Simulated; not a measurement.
The lawrencium ion Lr4+, 99 electrons, occupied as [Rn] 5f13. Calculated with a radial shooting solver on a logarithmic mesh with Libxc functionals: scalar-relativistic Kohn-Sham, r2SCAN, spin-unpolarised, spherical densities, finite nucleus; meta-GGA in the generalised Kohn-Sham scheme; Fermi nuclear charge, rms radius 5.95 fm (estimated from 0.836 A^(1/3) + 0.57 fm).

Unscreened Slater integrals over Kohn-Sham orbitals (cm^-1).

\begin{tabular}{lr}
integral & value \\ \hline
F0(5f,5f) & 209940 \\
F2(5f,5f) & 105000 \\
F4(5f,5f) & 68961 \\
F6(5f,5f) & 50807 \\
F0(5f,6p) & 158000 \\
F2(5f,6p) & 66970 \\
G2(5f,6p) & 39281 \\
G4(5f,6p) & 29770 \\
F0(5f,6s) & 183920 \\
G3(5f,6s) & 53689 \\
F0(5f,5d) & 238260 \\
F2(5f,5d) & 116710 \\
F4(5f,5d) & 76496 \\
G1(5f,5d) & 142070 \\
G3(5f,5d) & 88344 \\
G5(5f,5d) & 63290 \\
F0(6p,6p) & 137270 \\
F2(6p,6p) & 75523 \\
F0(6p,6s) & 150170 \\
G1(6p,6s) & 91636 \\
F0(6p,5d) & 167380 \\
F2(6p,5d) & 55191 \\
G1(6p,5d) & 15281 \\
G3(6p,5d) & 14814 \\
F0(6s,6s) & 169840 \\
F0(6s,5d) & 199800 \\
G2(6s,5d) & 34240 \\
F0(5d,5d) & 281280 \\
F2(5d,5d) & 148640 \\
F4(5d,5d) & 101580 \\
\end{tabular}

Derived for the open shells (J is the average intra-shell exchange parameter used in DFT+U). 5f: F4/F2 = 0.657, F6/F2 = 0.484, J = (286 F2 + 195 F4 + 250 F6)/6435 = 8730 cm^-1.

The run behind this took 0.18 s (wall time) on one thread (processor not recorded).
